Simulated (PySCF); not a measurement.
C3H8N, SMILES [CH2]C(C)N, multiplicity 2. Atoms are numbered in the order given.

```xyz
12

C     -0.6245     1.3042     0.1666
C     -0.0338    -0.0515     0.3691
C      1.4253    -0.1169    -0.0543
N     -0.7832    -1.0949    -0.3486
H     -0.3747     1.8796    -0.7316
H     -1.4839     1.6359     0.7568
H     -0.0949    -0.3130     1.4405
H      2.0400     0.5889     0.5232
H      1.5299     0.1441    -1.1213
H      1.8174    -1.1346     0.0850
H     -0.7925    -0.8708    -1.3449
H     -1.7600    -1.0799    -0.0567
```
Charge 0, spin multiplicity 2.

Geometry: PBE0-D3(BJ)/def2-SVP. The isomer is the one that the SMILES or the coordinates give; other isomers of the formula were not compared. The values are those of a single conformer.

Two levels are set side by side: PBE/pcH-1 (PySCF) and PBE0/pcH-1 (PySCF). Contact hyperfine couplings, same geometry. Differences are taken from unrounded values.

```csv
quantity,PBE0
"A(iso) of 13C, atom C1 (MHz)",98.9
"A(iso) of 13C, atom C2 (MHz)",-32.1
"A(iso) of 13C, atom C3 (MHz)",7.3
"A(iso) of 14N, atom N4 (MHz)",1.7
"A(iso) of 1H, atom H5 (MHz)",-66.6
"A(iso) of 1H, atom H6 (MHz)",-66.6
"A(iso) of 1H, atom H7 (MHz)",14.6
"A(iso) of 1H, atom H8 (MHz)",1.7
"A(iso) of 1H, atom H9 (MHz)",-1.8
"A(iso) of 1H, atom H10 (MHz)",5.8
"A(iso) of 1H, atom H11 (MHz)",-7.7
"A(iso) of 1H, atom H12 (MHz)",-6.2
```

Q: What does PBE give, and how far is it from PBE0? (The exact figures need the calculation; the answer reports its results.)

A: 
```csv
quantity,PBE,PBE minus PBE0
"A(iso) of 13C, atom C1 (MHz)",78.5,-20.4
"A(iso) of 13C, atom C2 (MHz)",-25.8,6.3
"A(iso) of 13C, atom C3 (MHz)",5.6,-1.7
"A(iso) of 14N, atom N4 (MHz)",0.3,-1.5
"A(iso) of 1H, atom H5 (MHz)",-56.3,10.2
"A(iso) of 1H, atom H6 (MHz)",-56.2,10.4
"A(iso) of 1H, atom H7 (MHz)",11.9,-2.7
"A(iso) of 1H, atom H8 (MHz)",2.9,1.1
"A(iso) of 1H, atom H9 (MHz)",-1.5,0.3
"A(iso) of 1H, atom H10 (MHz)",7.3,1.5
"A(iso) of 1H, atom H11 (MHz)",-7.7,0.0
"A(iso) of 1H, atom H12 (MHz)",-5.8,0.4
```

Rough cost on one machine, each run with all the roots and properties that it gave: PBE0 against PBE within a factor of 2.
